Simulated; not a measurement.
The nuclear charge of the nobelium ion No+ is varied continuously with 101 electrons held in [Rn] 5f14 7s1. Method: scalar-relativistic Kohn-Sham, LDA (Slater exchange, Perdew-Wang correlation), spin-polarised, spherical densities, finite nucleus; open shells are filled with parallel spins first (spin-orbit coupling, left out, can overturn this in heavy ions); Fermi nuclear charge, rms radius 5.9 fm (estimated from 0.836 A^(1/3) + 0.57 fm); computed with a radial shooting solver on a logarithmic mesh with Libxc functionals. By the Hellmann-Feynman theorem dE/dZ = E(electron-nucleus)/Z, the electronic potential at the nucleus (averaged over a nucleus of fixed radius). The scalar-relativistic energy here is not variational (the density holds large components alone), so the two differ by a part that grows with Z.

\begin{tabular}{lrrrrr}
Z & E (hartree) & E(electron-nucleus)/Z (hartree) & HOMO & e(HOMO) (eV) & <r> HOMO (bohr) \\ \hline
101.5 & -36055.5112 & -917.827 & 5f & -6.382 & 1.096 \\
101.75 & -36289.2179 & -921.994 & 7s & -8.475 & 3.496 \\
102 & -36524.0074 & -926.172 & 7s & -10.387 & 3.361 \\
102.25 & -36759.8832 & -930.364 & 7s & -12.399 & 3.242 \\
102.5 & -36996.8494 & -934.571 & 7s & -14.502 & 3.137 \\
102.75 & -37234.9100 & -938.793 & 7s & -16.692 & 3.043 \\
103 & -37474.0694 & -943.031 & 7s & -18.963 & 2.958 \\
\end{tabular}

The central difference of E at Z = 102 is -941.331 hartree, to compare with the third column; the second derivative is -17.4 hartree.

Timing: 7 timed runs behind this needed 0.31 to 0.34 s of wall time each (median 0.32 s), on one thread (processor not recorded).
